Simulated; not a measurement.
## Abstraction of H: In(CH3)2(OH) + C2H7O2Si → In(CH2)(CH3)(OH) + C2H8O2Si

Gas-phase species: In(CH3)2(OH), singlet; C2H7O2Si `CO[SiH]OC`, doublet; In(CH2)(CH3)(OH), doublet; C2H8O2Si `CO[SiH2]OC`, singlet. A radical takes H: the energy is the difference in strength between the C–H bond broken and the Si–H bond made.

Shapes, held fixed at every level: PBE0-D4/def2-TZVP. Flexible molecules stand in one conformer, not always the lowest. Programs: an electronic-structure code. Electronic energies: no zero-point or thermal term.

(1) Estimate ΔE of this reaction.

## Answers

(1) B2PLYP/def2-TZVPP gives ΔE = +28.9 kJ/mol; the levels span -9.1 to +48.4. They disagree on the sign: 7 of 8 are positive. The median of the levels is +29.7. No measured value is set beside it here. Open shells run unrestricted. For atoms past krypton def2 sets carry core potentials with scalar relativity. Outer-core shells of In are correlated, in sets that cover them unevenly.

```
               level                    kind  ΔE (kJ/mol)
      MP2/def2-TZVPP     perturbation theory        +33.9
       HF/def2-TZVPP            Hartree–Fock         -9.1
   PBE-D4/def2-TZVPP                     GGA        +48.4
r2SCAN-D4/def2-TZVPP                meta-GGA        +31.0
 B3LYP-D4/def2-TZVPP           global hybrid        +30.6
  wB97M-V/def2-TZVPP  range-separated hybrid        +23.6
  wB97X-V/def2-TZVPP  range-separated hybrid        +23.9
   B2PLYP/def2-TZVPP           double hybrid        +28.9
```

Timing: 30 timed runs behind this (inputs of 10 to 13 atoms) needed 1.9 s to 3.4 min of wall time each (median 7 s), on 2 to 4 threads of various AMD EPYC, Arm Neoverse and Intel Xeon processors (where recorded), plus one NVIDIA H100 GPU for one of the runs. Some hosts and some GPUs were shared, and the program was a development build.
